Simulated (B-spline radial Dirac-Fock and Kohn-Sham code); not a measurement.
## Electron momentum distribution of At⁻: Compton profiles

System: At⁻, configuration [Xe] 4f14 5d10 6s2 6p6.

Input file task.json (cfg lists n, l and occupation; rrms is the nuclear radius in fm):

```json
{"items": [{
  "Z": 85,
  "q": -1,
  "cfg": [[1, 0, 2], [2, 0, 2], [2, 1, 6], [3, 0, 2], [3, 1, 6], [3, 2, 10], [4, 0, 2], [4, 1, 6], [4, 2, 10], [4, 3, 14], [5, 0, 2], [5, 1, 6], [5, 2, 10], [6, 0, 2], [6, 1, 6]],
  "A": 210,
  "rrms": 5.5391,
  "do": ["scatter"],
  "s": [0.0, 0.08, 0.1, 0.12, 0.14, 0.18, 0.22, 0.26, 0.32, 0.39, 0.48, 0.59, 0.72, 0.87, 1.07, 1.3, 1.59, 1.94, 2.37, 2.9, 3.54, 4.32, 5.28],
  "pz": [0, 0.1, 0.2, 0.3, 0.4, 0.5, 0.6, 0.8, 1.0, 1.2, 1.4, 1.6, 1.8, 2.0, 2.5, 3.0, 4.0, 5.0, 7.0, 10.0, 15.0, 20.0, 30.0, 40.0, 60.0, 100.0],
  "hv_scatter": [1000, 5000, 10000, 20000, 30000, 50000, 100000, 200000]
}]}
```

Run with: `python xray_run.py task.json out`

The computed values come from a radial B-spline solver: the impulse approximation on Dirac-Fock densities. pz is in atomic units of momentum; subshell profiles are per electron, for a selection of subshells; open shells are spread over both j values by their weights.

```tsv
pz	J total	J 3s1/2	J 3p3/2	J 5d5/2	J 6p3/2
0.3	12.02	0.0654	0.0419	0.194	0.693
0.4	11.19	0.0653	0.0419	0.194	0.581
0.5	10.27	0.0652	0.0419	0.194	0.457
0.6	9.389	0.0650	0.0419	0.194	0.341
0.8	8.002	0.0646	0.0419	0.192	0.169
1	7.128	0.0641	0.0419	0.189	0.0751
1.2	6.588	0.0636	0.0419	0.182	0.0330
1.4	6.199	0.0629	0.0419	0.172	0.0178
1.6	5.851	0.0621	0.0419	0.158	0.0138
1.8	5.501	0.0612	0.0418	0.142	0.0134
2	5.142	0.0602	0.0418	0.125	0.0133
2.5	4.282	0.0575	0.0417	0.0816	0.0101
3	3.606	0.0543	0.0414	0.0472	0.00558
4	2.834	0.0470	0.0406	0.0130	0.00136
5	2.406	0.0391	0.0390	0.00552	0.000959
7	1.684	0.0244	0.0337	0.00468	0.000586
10	0.9624	0.0104	0.0222	0.00161	0.000105
15	0.4748	0.00506	0.00706	0.000316	7.02e-05
20	0.2686	0.00474	0.00229	0.000284	2.01e-05
30	0.1058	0.00165	0.00171	8.80e-05	5.76e-06
40	0.04999	0.000334	0.00109	1.97e-05	4.30e-06
60	0.01617	0.000157	0.000245	1.27e-06	1.01e-06
100	0.003602	6.90e-05	1.53e-05	< 1e-6	< 1e-6
```

Problem. What is the peak value J(0), and which subshell contributes most to it?

Solution. J(0) = 12.99. The 6p3/2 subshell gives the largest part, 24 %.

Mean momentum ⟨p⟩ by subshell (a.u.): 1s1/2 96.3, 2s1/2 34.3, 2p1/2 44.8, 2p3/2 37.7, 3s1/2 17.2, 3p1/2 20.5, 3p3/2 18.3, 3d3/2 22.1, 3d5/2 21.4, 4s1/2 9.05, 4p1/2 10.2, 4p3/2 9.28, 4d3/2 10.4, 4d5/2 10.1, 4f5/2 10.7, 4f7/2 10.6, 5s1/2 4.16, 5p1/2 4.44, 5p3/2 4.02, 5d3/2 3.85, 5d5/2 3.72, 6s1/2 1.39, 6p1/2 1.31, 6p3/2 1.03.
